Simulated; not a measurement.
Task: Species: Mt. Configuration: [Rn] 5f14 6d7 7s2 (a chosen configuration; the ground configuration is not known). All-electron calculation, Dirac Kohn-Sham, PW91, spin-unpolarised, spherical densities, finite nucleus; open shells are shared between the two j in proportion to 2j + 1; Fermi nuclear charge, rms radius 6.02 fm (estimated from 0.836 A^(1/3) + 0.57 fm). Program: a radial shooting solver on a logarithmic mesh with Libxc functionals.

Spin-orbit splittings of the eigenvalues, e(l+1/2) - e(l-1/2), with zeta = 2 splitting/(2l+1) and mean radii in bohr:

| shell | occ. | splitting (eV) | zeta (eV) | <r> j=l-1/2 | <r> j=l+1/2 |
|---|---|---|---|---|---|
| 2p | 6 | ? | ? | 0.03319 | 0.04605 |
| 3p | 6 | 2233 | 1489 | 0.1038 | 0.1267 |
| 3d | 10 | 394.9 | 157.9 | 0.1082 | 0.1145 |
| 4p | 6 | 629.0 | 419.3 | 0.2364 | 0.2786 |
| 4d | 10 | 104.6 | 41.82 | 0.2703 | 0.2818 |
| 4f | 14 | 30.39 | 8.684 | 0.2615 | 0.2669 |
| 5p | 6 | 175.7 | 117.2 | 0.4884 | 0.5730 |
| 5d | 10 | 25.26 | 10.10 | 0.6108 | 0.6371 |
| 5f | 14 | 4.916 | 1.405 | 0.7678 | 0.7874 |
| 6p | 6 | 33.46 | 22.31 | 1.081 | 1.329 |
| 6d | 7 | 2.210 | 0.8841 | 1.887 | 2.072 |

Estimate the 2p splitting.

Result: 9298 eV (zeta = 6199 eV).

Cost: the run behind this took 0.28 s of wall time on one thread (processor not recorded).
